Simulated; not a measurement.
The numbers below are computed, except where a source is named.
Correlation energies from several functionals, in hartree. Species: Be [He] 2s2; N3+ [He] 2s2; Am+ [Rn] 5f7 7s1; Tl+ [Hg]; Mg [Ne] 3s2. Level of theory: non-relativistic Kohn-Sham, LDA (Slater exchange, Perdew-Wang correlation), spin-polarised, spherical densities, point nucleus (a radial shooting solver on a logarithmic mesh with Libxc functionals). Every spin shell is full or empty, so the densities are truly spherical. Functionals are evaluated on that one density, not self-consistently.

\begin{tabular}{lrrrrr}
functional & Be & N3+ & Am+ & Tl+ & Mg \\ \hline
PW92 & -0.22370 & -0.29172 & -9.9796 & -8.3941 & -0.88730 \\
PZ & -0.22342 & -0.29130 & -9.9831 & -8.4013 & -0.88472 \\
PBE & -0.085081 & -0.098562 & -5.9488 & -4.9428 & -0.40822 \\
PBEsol & -0.10417 & -0.12178 & -6.6384 & -5.5318 & -0.48288 \\
PW91 & -0.093801 & -0.11305 & -6.3721 & -5.3020 & -0.44786 \\
AM05 & -0.19583 & -0.25588 & -9.4389 & -7.9118 & -0.79765 \\
OP (B88) & -0.099491 & -0.12844 & -5.0447 & -4.2874 & -0.44371 \\
SCAN & -0.083368 & -0.099936 & -6.0148 & -4.9808 & -0.41097 \\
Tao-Mo & -0.064093 & -0.077045 & -5.8336 & -4.8338 & -0.36802 \\
\end{tabular}

Timing: 5 timed runs behind this needed 0.05 to 0.23 s of wall time each (median 0.09 s), on one thread (processor not recorded).
